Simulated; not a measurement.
Program: an electronic-structure code. Geometries: PBE0-D4/def2-TZVP. ΔE: electronic, gas phase. CBS: MP2 limit from def2 TZ/QZ plus the TZ coupled-cluster correction, frozen cores. This one scheme is used for every species. DFT in def2-TZVPP. No spin–orbit coupling; open shells (•) take unrestricted orbitals. For Ge outer-core shells are correlated without core-valence functions, which leaves a few kJ/mol of doubt a bond. Scalar relativity is left out up to krypton.

Reaction (hydrogen abstraction from a Ge–H bond): `[CH3][GeH2][C]#N` + `F[C](F)F`• → `[CH3][GeH][C]#N`• + trifluoromethane

```csv
level,ΔE (kJ/mol)
LDA (SPW92),-99.5
BLYP-D4,-93.5
```

(1) What does CCSD(T)/CBS give? (Estimate.)

Largest T1 diagnostic among the species: 0.017.

Results:

(1) The program gave: -95.7 kJ/mol. The listed levels differ from it by -3.8, 2.2 kJ/mol.

Leaving LDA and LC-ωPBE aside and taking each functional with its dispersion term where it has one, the values, not all of them listed here, spread over 13.9 kJ/mol, from ωB97M-V to r2SCAN0-D4. LDA lies −5.3 kJ/mol from PBE without D4. In def2-TZVPP, CCSD(T) changes the Hartree–Fock value by −15.6 kJ/mol (the triples alone add −0.7 kJ/mol) and MP2 changes it by −12.0 kJ/mol. At CCSD(T), def2-SVP lies +3.4 kJ/mol from the extrapolated value and def2-TZVPP +0.9 kJ/mol.

CCSD(T)/CBS has its own doubt, a few kJ/mol and more with outer-core shells, so smaller differences from it don't rank the levels.

Wall times of runs on species here (4 to 9 atoms): BLYP-D4/def2-TZVPP single point (4 runs), 0.6 to 2.6 s each; r2SCAN0-D4/def2-TZVPP single point (4 runs), 1.3 to 7.6 s each; wB97M-V/def2-TZVPP single point (4 runs), 2.4 to 18 s each; CCSD(T)/def2-TZVPP single point (4 runs), 4.3 s to 3.2 min each. They ran on 2 to 4 threads of AMD EPYC 7B13 or Arm Neoverse V2 (where recorded). Some hosts were shared, so the times are rough. The program was a development build.
